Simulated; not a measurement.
Neutral copernicium, 112 electrons, occupied as [Rn] 5f14 6d10 7s1.75 7p0.25 (fractional occupations, a model configuration).

Calculated with a radial shooting solver on a logarithmic mesh with Libxc functionals: scalar-relativistic Kohn-Sham, r2SCAN, spin-unpolarised, spherical densities, finite nucleus; meta-GGA in the generalised Kohn-Sham scheme; Fermi nuclear charge, rms radius 6.07 fm (estimated from 0.836 A^(1/3) + 0.57 fm).

Energy parts (eV):
part                       energy
total                 -1276624.94
kinetic                1689466.24
electron-nucleus      -3402470.19
Hartree                 454938.35
exchange-correlation    -18559.34

Orbitals (lengths in bohr, moments of r in powers of bohr; <r^-3> diverges for s and p1/2):
| orbital | occ. | eigenvalue (eV) | <r^-3> | <r> |
|---|---|---|---|---|
| 1s | 2 | -192338.4 | - | 0.009808 |
| 2s | 2 | -39195.08 | - | 0.04118 |
| 2p | 6 | -29446.70 | 116200 | 0.04155 |
| 3s | 2 | -10518.46 | - | 0.1075 |
| 3p | 6 | -7912.556 | 30640 | 0.1172 |
| 3d | 10 | -6325.497 | 2680 | 0.1083 |
| 4s | 2 | -3008.225 | - | 0.2294 |
| 4p | 6 | -2163.730 | 8909 | 0.2574 |
| 4d | 10 | -1557.377 | 735.6 | 0.2661 |
| 4f | 14 | -995.1962 | 172.1 | 0.2528 |
| 5s | 2 | -776.8434 | - | 0.4546 |
| 5p | 6 | -498.1696 | 2509 | 0.5252 |
| 5d | 10 | -277.2153 | 184.0 | 0.5922 |
| 6s | 2 | -138.2564 | - | 0.9310 |
| 5f | 14 | -74.4369 | 31.41 | 0.7093 |
| 6p | 6 | -63.4146 | 494.2 | 1.170 |
| 7s | 1.75 | -10.2138 | - | 2.424 |
| 6d | 10 | -9.1670 | 19.70 | 1.736 |
| 7p | 0.25 | -0.9319 | 20.06 | 4.947 |

The highest occupied level is 7p at -0.932 eV. The electron density at the nucleus is 4.052e+07 e/bohr^3 (large components only). The density falls to 0.001 e/bohr^3 at r = 4.32 bohr. Summed over all electrons, <r^2> = 82.87 bohr^2, which gives a Langevin (diamagnetic) susceptibility term of -65.6 x 10^-6 cm^3/mol.

The run behind this took 0.18 s of wall time on one thread (processor not recorded).
